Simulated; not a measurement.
Saddle height: PBE against B3LYP (VWN5) for 6 period-4 main-group species (kcal/mol; each level at its own relaxed geometries; where no basis is named, def2-TZVP; DFT functionals carry a dispersion term only where D3 is named).

| species | quantity | PBE | B3LYP (VWN5) | PBE − B3LYP (VWN5) |
|---|---|---|---|---|
| Ge(OH)4 (SMILES [OH][Ge]([OH])([OH])[OH]), singlet | C2v saddle (relaxed from a flat start with square-planar Ge; mode on H atoms) above the S4 minimum | 34.6 | 39.7 | -5.0 |
| GeH2Cl2, singlet | C2v saddle (square planar, trans Cl/H, Cl/H; mode on H atoms) above the C2v minimum | 57.8 | 61.6 | -3.8 |
| C2H8Ge2 (SMILES C=[CH][GeH2][GeH3]), singlet | Cs saddle (; mode on H atoms) above the C1 minimum | 1.6 | 1.6 | 0.0 |
| Ge2H10Si2 (SMILES [SiH3][SiH]([GeH3])[GeH3]), singlet | C1 saddle (; mode on H atoms) above the Cs minimum | 0.6 | 0.6 | 0.0 |
| GeF3(OH), singlet | Cs saddle (tetrahedral; mode on H atoms) above the Cs minimum | 0.1 | 0.1 | 0.0 |
| GeH2(CH3)2, singlet | Cs saddle (tetrahedral; mode on H atoms) above the C2v minimum | 1.0 | 1.0 | 0.0 |

Over these rows PBE lies above B3LYP (VWN5) in 0 and below it in 2; the other 4 agree to the 0.1 kcal/mol shown and count as ties. Mean signed difference -1.48 kcal/mol (median -0.03), mean absolute 1.48 kcal/mol. Range: -5.0 (Ge(OH)4 (SMILES [OH][Ge]([OH])([OH])[OH]), singlet) to +0.0 (C2H8Ge2 (SMILES C=[CH][GeH2][GeH3]), singlet); nearest: C2H8Ge2 (SMILES C=[CH][GeH2][GeH3]), singlet; Ge2H10Si2 (SMILES [SiH3][SiH]([GeH3])[GeH3]), singlet; GeF3(OH), singlet; GeH2(CH3)2, singlet.

Energies are electronic, between relaxed structures, without zero-point terms. B3LYP (VWN5) is itself an approximate functional, so these are differences between two approximations. How the rows were picked: each rests on the lowest structure that B3LYP (VWN5) found for a species, and only if it has the bonds drawn (isomer and cluster sets apart). 6 such values of this class stand on points that pass the checks (modes over 15 cm⁻¹, clear bonding, no singlet with degenerate open orbitals and, where defined, T1 under 0.022 for singlets or 0.03 for open shells and <S²> within 0.1 of the pure value); species with a large T1 in CCSD(T) are not taken. For 6 of them PBE reaches like points (same bonds, angles within 12°, torsions within 30°, angle sums at three-coordinate atoms within 8°) that pass too. All of them are shown. Differences are taken before rounding.
